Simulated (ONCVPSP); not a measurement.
Al (Z = 13): ONCV pseudisation with PW91, scalar-relativistic reference atom.

Input for ONCVPSP 4.0.1:

```
# ATOM AND REFERENCE CONFIGURATION
# atsym  z   nc   nv     iexc    psfile
  Al 13.00    3    1  -109134      upf
#
#   n    l    f
    1    0    2.00
    2    0    2.00
    2    1    6.00
    3    0    1.00
#
# PSEUDOPOTENTIAL AND OPTIMIZATION
# lmax
    2
#
#   l,   rc,      ep,       ncon, nbas, qcut
    0    1.50    0.00    4    9    3.40
    1    1.15    0.12    4    7    6.30
    2    1.15    0.45    4    7    9.70
#
# LOCAL POTENTIAL
# lloc, lpopt,  rc(5),   dvloc0
    1    5    1.15    0.00
#
# VANDERBILT-KLEINMAN-BYLANDER PROJECTORs
# l, nproj, debl
    0    2    1.90
    1    0    0.90
    2    2    3.90
#
# MODEL CORE CHARGE
# icmod, fcfact, rcfact
    0    0.00    0.00
#
# LOG DERIVATIVE ANALYSIS
# epsh1, epsh2, depsh
   -2.00    5.00    0.02
#
# OUTPUT GRID
# rlmax, drl
    6.00    0.01
#
# TEST CONFIGURATIONS
# ncnf
    4
# nvcnf
#   n    l    f
    2
    3    0    2.00
    3    1    1.00
#
    1
    3    0    2.00
#
    2
    3    0    2.00
    3    1    0.50
#
    2
    3    0    1.00
    3    1    1.00
#
```

Command:

```bash
oncvpsp.x < Al.dat > Al.out
```

Resulting log (shortened: citation, most of the input echo, consistency checks and plot data are left out):

```
[... start of the log left out ...]

    Energy error per electron        Cutoff
         Ha          eV             Ha
         0.01000     0.27211        3.91
         0.00100     0.02721        7.04
         0.00010     0.00272       71.72
         0.00001     0.00027      108.66

Calculating optimized projector #   2

 for l=   0

    Fraction of norm inside rc  0.080955
    Optimizing pswf for qcut=   3.39 a_B^-1,  ecut=   5.75 Ha
    Residual kinetic energy error=  2.05D-02 Ha

    Energy error per electron        Cutoff
         Ha          eV             Ha
         0.01000     0.27211       13.46
         0.00100     0.02721      115.13
         0.00010     0.00272      138.96
         0.00001     0.00027      177.98

   Wellstate for l =  1  n =  4
     eigenvalue =   0.1200
     asymptotic potential =   0.6200
     half-point radius =  3.9489

Calculating optimized projector #   1

 for l=   1

    Fraction of norm inside rc  0.035203
    Optimizing pswf for qcut=   6.29 a_B^-1,  ecut=  19.79 Ha

optimize: ERROR ps0norm > uunorm, code will stop
```

The run stopped because the continuity conditions at rc already need more norm inside rc than the all-electron wave has, so norm conservation cannot be met.

The run took about 0.65 s on one core of a shared server CPU.
